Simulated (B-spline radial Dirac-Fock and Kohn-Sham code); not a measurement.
## Rn 5p3/2: cross section and angular parameters

System: atomic radon, 1s2 2s2 2p6 3s2 3p6 3d10 4s2 4p6 4d10 4f14 5s2 5p6 5d10 6s2 6p6; threshold 127.0 eV (tabulated edge). These are calculated numbers from an atomic code on a B-spline grid; the model is Dirac-Hartree-Slater photoionisation with a Latter tail; cross sections with all multipoles, angular parameters from the dipole term and its interference with E2.

The run's input, task.json:

```json
{"items": [{
  "Z": 86,
  "q": 0,
  "cfg": [[1, 0, 2], [2, 0, 2], [2, 1, 6], [3, 0, 2], [3, 1, 6], [3, 2, 10], [4, 0, 2], [4, 1, 6], [4, 2, 10], [4, 3, 14], [5, 0, 2], [5, 1, 6], [5, 2, 10], [6, 0, 2], [6, 1, 6]],
  "A": 222,
  "rrms": 5.6915,
  "do": "xps",
  "hv": [52.1, 150, 198.0, 200.0, 232.0, 250.0, 304.0, 410.0, 440.0, 480.0, 845.0, 891.0, 1486.9, 1640.0, 1930.0, 2000, 2880.0, 3190.0, 5010.0, 5414.7, 5830.0, 6000, 7400.0, 8080.0, 8320.0, 9251.7, 10000.0, 11000.0, 12000, 15000],
  "edges": {"K": 98404.0, "L1": 18049.0, "L2": 17337.0, "L3": 14619.0, "M1": 4482.0, "M2": 4159.0, "M3": 3538.0, "M4": 3022.0, "M5": 2892.0, "N1": 1097.0, "N2": 929.0, "N3": 768.0, "N4": 567.0, "N5": 541.0, "N6": 238.0, "N7": 238.0, "O1": 214.0, "O2": 164.0, "O3": 127.0}
}]}
```

Command: `python xray2_run.py task.json out`

For linearly polarised light dσ/dΩ = σ/(4π) [1 + β P₂(cos θ) + (δ + γ cos²θ) sin θ cos φ], with θ from the polarisation vector and φ the angle between the beam and the projection of the electron momentum on the plane normal to the polarisation.

```csv
hν (eV),σ (kb),β,γ,δ
150,469,0.470,0.142,0.004
198,271,-0.327,0.238,-0.031
200,267,-0.338,0.223,-0.029
232,220,-0.384,0.027,0.005
250,202,-0.338,-0.039,0.020
304,166,-0.102,-0.097,0.045
410,123,0.332,0.006,0.053
440,114,0.428,0.044,0.051
480,104,0.539,0.092,0.049
845,51.8,1.105,0.314,0.020
891,48.2,1.145,0.321,0.017
1486.9,22.8,1.445,0.258,0.000
1640,19.6,1.488,0.225,-0.002
1930,15.0,1.551,0.163,-0.003
2000,14.2,1.563,0.148,-0.004
2880,7.58,1.667,0.010,-0.001
3190,6.30,1.689,-0.018,0.000
5010,2.66,1.754,-0.027,0.009
5414.7,2.27,1.760,-0.004,0.010
5830,1.95,1.765,0.026,0.012
6000,1.84,1.766,0.039,0.012
7400,1.18,1.772,0.174,0.017
8080,?,?,?,?
8320,0.912,1.771,0.278,0.019
9251.7,0.719,1.768,0.389,0.022
10000,0.602,1.763,0.481,0.024
11000,0.483,1.757,0.605,0.026
12000,0.393,1.749,0.727,0.028
15000,0.229,1.722,1.080,0.035
```

Q: Give the values at 8080 eV.

A: σ = 0.973 kb, β = 1.772, γ = 0.250, δ = 0.019.
